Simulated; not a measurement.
Ideal-gas functions of CH5NOSi, SMILES `NC1O[SiH2]1` at 800 K and 1 bar, from a frequency run at PBE0-D4/def2-TZVP.

Molar mass 75.14 g/mol, point group C1 (symmetry number 1), electronic degeneracy 1, moments of inertia 35.738, 109.307, 125.451 u Å². Harmonic wavenumbers (cm⁻¹, unscaled): 255, 370, 396, 527, 550, 654, 741, 752, 782, 946, 1005, 1037, 1222, 1258, 1403, 1668, 2236, 2251, 3136, 3533, 3630.

Use S(trans) = R[1.5 ln M + 2.5 ln T − 1.1517]; rotational temperatures θ = 24.2544 K / I; S(rot) = R[ln(√π/σ · √(T³/θAθBθC)) + 1.5]; for each mode x = 1.438777 ν̃/T, S = R[x/(eˣ − 1) − ln(1 − e⁻ˣ)] and H = RT x/(eˣ − 1); 1 cm⁻¹ = 0.0119627 kJ/mol; R = 8.31446 J/(mol·K).

Task: By hand: the entropy, in J/(mol·K).

Result: Translation 183.2. Rotation: θ = 0.6787, 0.2219, 0.1933 K, giving 115.3. Vibration, mode by mode: 14.87, 11.85, 11.31, 9.06, 8.74, 7.43, 6.52, 6.41, 6.13, 4.83, 4.44, 4.24, 3.26, 3.10, 2.52, 1.73, 0.76, 0.74, 0.20, 0.11, 0.09, in all 108.3. Electronic 0.0. Sum 406.8 J/(mol·K).

Task: By hand: H − E and G − E in kJ/mol, counted from the electronic energy.

Result: Zero-point energy ½ × 28352 × 0.0119627 = 169.6; thermal vibration 49.7; translation, rotation and pV give 4 RT = 26.6. H − E = 245.9 kJ/mol, and G − E = 245.9 − 800 × 406.8/1000 = -79.5 kJ/mol.

Vibration gives 27 % of the entropy. The sum counts one conformer and one mirror image; others add a mixing term.

Wall-clock times of runs on this molecule (9 atoms): PBE0-D4/def2-TZVP relaxation, 26 s; PBE0-D4/def2-TZVP vibrational analysis, 2 min. They ran on 2 threads of Arm Neoverse V1. The hosts were shared with other jobs. The program was a development build.
